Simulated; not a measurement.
The mean radii <r> (bohr) of the occupied orbitals of an atom or ion are listed with their occupations. Calculated with a radial shooting solver on a logarithmic mesh with Libxc functionals: scalar-relativistic Kohn-Sham, LDA (Slater exchange, VWN5 correlation), spin-polarised, spherical densities, finite nucleus; Fermi nuclear charge, rms radius of each element as measured or else 0.836 A^(1/3) + 0.57 fm.

orbital  occ.      <r>
1s up       1  0.01342
1s down     1  0.01341
2s up       1  0.05507
2s down     1  0.05515
2p up       3  0.05094

Name the element and its charge. Open shells, if any, are filled with parallel spins first.

Answer. Z = 93, neptunium, charge +86: Np86+ in [He] 2s2 2p3. The 1s radius gives Z: for a bare nucleus <r> = (2 gamma + 1)/(2Z) with gamma = sqrt(1 - (Z/c)^2), 0.01327 bohr for Z = 93, and screening makes it slightly larger (0.01342 here). The occupations add up to 7, and the charge is Z minus that.

Timing: the calculation behind this took 0.08 s (wall time) on one thread (processor not recorded).
